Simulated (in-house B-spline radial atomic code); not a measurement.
Whole-atom quantities along the 77-electron series, configuration 1s2 2s2 2p6 3s2 3p6 3d10 4s2 4p6 4d10 4f14 5s2 5p6 5d3/2(4) 5d5/2(5). Breit and QED terms are first order and not part of the total energy; the density at the nucleus is averaged over the nuclear charge. Computed with a radial B-spline atomic code at the basis-set limit: Dirac-Hartree-Fock, jj configuration that fills j = l - 1/2 first, finite nuclei.

For ions that NIST doesn't list, the configuration is carried over from the isoelectronic series.

```tsv
ion	Z	E/Z² (Eh)	Σ<r²> (bohr²)	n(0)/Z³ (bohr⁻³)	Lamb diamagnetic shielding (ppm)	repulsion over attraction	Breit energy (eV)	vacuum polarisation (eV)
Db28+	105	-3.5731	9.6138	13.721	17529.1	0.11108	1626.5	-497.58
Sg29+	106	?	?	?	?	?	?	?
Bh30+	107	-3.6165	8.955	15.401	18205.5	0.10827	1749.19	-566.99
Hs31+	108	-3.6385	8.6508	16.364	18557.4	0.10685	1813.66	-605.7
Mt32+	109	?	?	?	?	?	?	?
Ds33+	110	-3.6833	8.0868	18.251	19286.6	0.10404	1948.92	-690.44
Rg34+	111	?	?	?	?	?	?	?
Cn35+	112	-3.7295	7.5755	20.602	20060.9	0.1012	2093.84	-789.31
Fl37+	114	-3.777	7.1103	23.275	20882.8	0.098352	2249.07	-903.5
Mc38+	115	-3.8014	6.8932	24.828	21314.8	0.096916	2330.97	-967.73
Lv39+	116	-3.8261	6.6855	26.422	21760	0.095481	2415.76	-1036.42
Ts40+	117	-3.8514	6.4867	28.197	22221.7	0.094036	2503.78	-1110.95
Og41+	118	-3.8771	6.2963	30.114	22700	0.092586	2595.13	-1191.46
```

(1) Fill in the row of Sg29+.

(2) Fill in the row of Mt32+.

(3) Fill in the row of Rg34+.

(4) With what power of Z does the column «vacuum polarisation (eV)» change over this range?

Results:

(1) E/Z² (Eh): -3.5947; Σ<r²> (bohr²): 9.2756; n(0)/Z³ (bohr⁻³): 14.532; Lamb diamagnetic shielding (ppm): 17863.1; repulsion over attraction: 0.10968; Breit energy (eV): 1686.84; vacuum polarisation (eV): -531.07.

(2) E/Z² (Eh): -3.6608; Σ<r²> (bohr²): 8.3617; n(0)/Z³ (bohr⁻³): 17.252; Lamb diamagnetic shielding (ppm): 18916.7; repulsion over attraction: 0.10545; Breit energy (eV): 1880.14; vacuum polarisation (eV): -646.45.

(3) E/Z² (Eh): -3.7063; Σ<r²> (bohr²): 7.825; n(0)/Z³ (bohr⁻³): 19.412; Lamb diamagnetic shielding (ppm): 19668.5; repulsion over attraction: 0.10262; Breit energy (eV): 2020.18; vacuum polarisation (eV): -738.25.

(4) A fit of the logarithm of its size against log Z from Z = 105 to 118 has slope 7.48.

Timing: 13 timed runs behind this took 0.71 to 1.2 s of wall time each (median 1 s), on one thread (processor not recorded).
